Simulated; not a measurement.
The numbers below are computed, except where a source is named.
All-electron atom: U+ in [Rn] 5f3 7s2 (the NIST ground configuration). Code: a radial shooting solver on a logarithmic mesh with Libxc functionals. Model: Dirac Kohn-Sham, PBE, spin-unpolarised, spherical densities, point nucleus; open shells fill j = l - 1/2 first.

Radial electron density D(r) = 4 pi r^2 rho(r):

```
   r/bohr * D(r) (the largest magnitude, 177, reaches the edge; | marks zero)
 0.001661 |             *
 0.001934 |               *
 0.002269 |                  *
 0.002663 |                      *
 0.003125 |                         *
 0.003667 |                             *
 0.004269 |                                 *
  0.00501 |                                     *
  0.00588 |                                        *
   0.0069 |                                          *
 0.008032 |                                           *
 0.009426 |                                           *
  0.01106 |                                          *
  0.01298 |                                         *
  0.01523 |                                       *
  0.01773 |                                      *
  0.02081 |                                       *
  0.02442 |                                          *
  0.02866 |                                              *
  0.03363 |                                                   *
  0.03915 |                                                      *
  0.04595 |                                                      *
  0.05392 |                                                  *
  0.06327 |                                              *
  0.07425 |                                            *
  0.08644 |                                              *
   0.1014 |                                                  *
    0.119 |                                                     *
   0.1397 |                                                 *
   0.1639 |                                        *
   0.1908 |                                 *
    0.224 |                                 *
   0.2628 |                                    *
   0.3084 |                                     *
   0.3619 |                               *
   0.4214 |                      *
   0.4945 |               *
   0.5803 |            *
   0.6809 |           *
   0.7991 |         *
   0.9303 |       *
    1.092 |     *
    1.281 |   *
    1.503 |  *
     1.75 | *
    2.054 | *
     2.41 |*
    2.828 |*
    3.319 *
    3.864 *
    4.535 *
    5.321 *
    6.245 *
    7.328 *
    8.531 *
    10.01 *
```

D(r) has 4 maxima, at r = 0.00877, 0.0421, 0.117, 0.292 bohr, and minima at 0.0180, 0.0743, 0.208 bohr, inside which lie 2.07, 10.90, 30.14 electrons.

The calculation behind this took 2.9 s on one thread of Arm Neoverse V2. The host was shared, so the time is rough.
